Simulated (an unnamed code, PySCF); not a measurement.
This unnamed-code input computes a B3LYP/def2-TZVPD energy:

Unnamed-code input:
```yaml
crystal:
  periodic: [false, false, false]
  atoms:
    - {symbol: F, position_ang: [0.31620451, 1.95607408, 0.26513767]}
    - {symbol: C, position_ang: [-0.10717338, 0.71087408, 0.09284833]}
    - {symbol: C, position_ang: [0.41813544, -0.49801329, -0.05962804]}
    - {symbol: F, position_ang: [1.57550827, -1.09698512, -0.12100724]}
    - {symbol: O, position_ang: [-0.74651601, -1.22183743, -0.17428597]}
    - {symbol: C, position_ang: [-1.46520109, 0.07388495, -0.01331537]}
    - {symbol: H, position_ang: [-2.07808377, 0.04200154, 0.88521221]}
    - {symbol: H, position_ang: [-2.04976905, 0.28042282, -0.90752785]}
basis:
  gaussian:
    orbitals: def2-TZVPD
hamiltonian:
  xc: {name: B3LYP}
output: {forces: true}
```

Write an input for the same energy in PySCF and say what it gives.


```python
from pyscf import gto, scf, dft

mol = gto.M(
    atom='''
    F     0.31620451    1.95607408    0.26513767
    C    -0.10717338    0.71087408    0.09284833
    C     0.41813544   -0.49801329   -0.05962804
    F     1.57550827   -1.09698512   -0.12100724
    O    -0.74651601   -1.22183743   -0.17428597
    C    -1.46520109    0.07388495   -0.01331537
    H    -2.07808377    0.04200154    0.88521221
    H    -2.04976905    0.28042282   -0.90752785
    ''',
    basis='def2-tzvpd',
    charge=0,
    spin=0,
    verbose=4,
)

mf = dft.RKS(mol, xc='b3lyp').density_fit(auxbasis='def2-universal-jkfit')
mf.grids.level = 3
mf.conv_tol = 1e-9
mf.max_cycle = 100
mf.max_memory = 1500
mf.kernel()
if not mf.converged:
    mf = mf.newton()
    mf.kernel(mf.make_rdm1())
mf.analyze()
```
It gives -390.49960 Eh, and the unnamed code -390.49953 Eh, a difference of 0.07 mEh, from the treatment of integrals and grids.
